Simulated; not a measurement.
`[CH3][SbH][CH2]N` + `C=O` → `N[CH2][SbH][CH]=O` + CH₄  (formal exchange of groups at the Sb–C bond)

Computed with an electronic-structure code on PBE0-D4/def2-TZVP structures; ΔE is electronic, products minus reactants. CCSD(T)/CBS is the MP2 limit (def2-TZVPP, def2-QZVPP) plus CCSD(T) − MP2 in def2-TZVPP, frozen cores. This one scheme is used for every species. DFT in def2-TZVPP. Elements past krypton have def2 core potentials. For Sb outer-core shells are correlated without core-valence functions, which leaves a few kJ/mol of doubt a bond. Each species was taken in one conformer, which may not be the lowest.

Question: Is it downhill or uphill in electronic energy at CCSD(T)/CBS, and by how much? (Estimate.)

Answer: Computed: Downhill: ΔE = -17.7 kJ/mol.

Question: What do these levels give: PBE0-D4, B2PLYP, HF/def2-TZVPP, SCS-MP2/def2-TZVPP, HF/def2-QZVPP, MP2/CBS(def2)? (Best estimate.)

Answer: Computed: PBE0-D4 -22.9, B2PLYP -22.3, HF/def2-TZVPP -12.0, SCS-MP2/def2-TZVPP -15.3, HF/def2-QZVPP -11.5, MP2/CBS(def2) -16.3 kJ/mol.

Largest T1 diagnostic among the species: 0.015.

From PBE to PBE0 (25 % exact exchange), in def2-TZVPP and without D4, ΔE moves by +6.0 kJ/mol. In def2-TZVPP, CCSD(T) changes the Hartree–Fock value by −5.8 kJ/mol (the triples alone add −2.6 kJ/mol) and MP2 changes it by −4.5 kJ/mol.

Wall times of runs on species here (4 to 12 atoms): PBE0-D4/def2-TZVPP single point (4 runs), 0.25 to 3.4 s each; CCSD(T)/def2-TZVPP single point (4 runs), 0.55 s to 5.8 min each. They ran on 2 to 4 threads of Arm Neoverse V1 (where recorded). Some hosts were shared, so the times are rough. The program was a development build.
